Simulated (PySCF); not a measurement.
C6H13O2S (charge -1).
Bonds: C1–S2, S2–O3 (double), S2–O4 (double), S2–C5, C5–C6, C6–C7, C7–C8, C8–C9. Hydrogens: H10, H11 on C1; H12, H13 on C5; H14, H15 on C6; H16, H17 on C7; H18, H19 on C8; H20, H21, H22 on C9.

Level of theory: PBE0-D3(BJ)/def2-SVP geometry optimisation, gas phase (PySCF).

(1) What internal coordinates does the optimisation give?

## Answers

(1) 
```json
{"bond": "C1–S2", "length (Å)": "1.655", "order": "single"}
{"bond": "S2=O3, S2=O4", "length (Å)": "1.486", "order": "double"}
{"bond": "S2–C5", "length (Å)": "1.851", "order": "single"}
{"bond": "C5–C6", "length (Å)": "1.514", "order": "single"}
{"bond": "C6–C7", "length (Å)": "1.522", "order": "single"}
{"bond": "C7–C8", "length (Å)": "1.523", "order": "single"}
{"bond": "C8–C9", "length (Å)": "1.521", "order": "single"}
{"bond": "C1–H10, C1–H11", "length (Å)": "1.094", "order": "single"}
{"bond": "C5–H12, C5–H13", "length (Å)": "1.103", "order": "single"}
{"bond": "C6–H14, C6–H15", "length (Å)": "1.103", "order": "single"}
{"bond": "C7–H16, C7–H17", "length (Å)": "1.107", "order": "single"}
{"bond": "C8–H18, C8–H19", "length (Å)": "1.105", "order": "single"}
{"bond": "C9–H20, C9–H21, C9–H22", "length (Å)": "1.103", "order": "single"}
```

Bonds in one row agree within 0.01 Å and their mean is given. Orders are formal, as drawn. A selection of angles:
```json
{"angle": "C1–S2–O3", "degrees": "111.4"}
{"angle": "C1–S2–C5", "degrees": "113.3"}
{"angle": "O3–S2–O4", "degrees": "118.2"}
{"angle": "O3–S2–C5", "degrees": "100.9"}
{"angle": "S2–C5–C6", "degrees": "111.0"}
{"angle": "C5–C6–C7", "degrees": "114.9"}
{"angle": "C6–C7–C8", "degrees": "113.4"}
{"angle": "C7–C8–C9", "degrees": "113.9"}
```

Torsions: C1–S2–C5–C6 179° (antiperiplanar); S2–C5–C6–C7 179° (antiperiplanar); C5–C6–C7–C8 179° (antiperiplanar); C6–C7–C8–C9 180° (antiperiplanar). The mirror-image conformer, all signs reversed, is as good.

Of the pairs four or more bonds apart, O4···H14 is among the closest relative to their van der Waals radii: 2.59 Å, 95 % of the sum of Bondi's values. S2 (sulfonyl sulfur) is distorted tetrahedral (angles from 100.8° to 118.2°). C1 (carbon bonded to S and 2 H) is pyramidal (angles 118.4°, 113.8° and 113.8°, sum 345.9°, 0.27 Å off the plane of its three neighbours). The 2 C–S bonds span 1.655 Å (C1–S2, drawn single in one of several resonance forms) to 1.851 Å (S2–C5, drawn single), a spread of 0.196 Å.

Point group: near Cs, missed by 0.08 Å at most; the miss may be what the optimiser left on a soft mode. Stationary, but not proved a minimum. The geometry's basis has no diffuse functions, a weakness for an anion. Torsions: H–C1–S2–O3 -177° and 43°, C1–S2–C5–C6 179°, S2–C5–C6–C7 179°, C5–C6–C7–C8 179°, C6–C7–C8–C9 180°.

Hardware: Arm Neoverse V2, one thread, shared host. Cost: 2.4 min, 0.86 GiB resident at most. These figures are those of the optimisation.
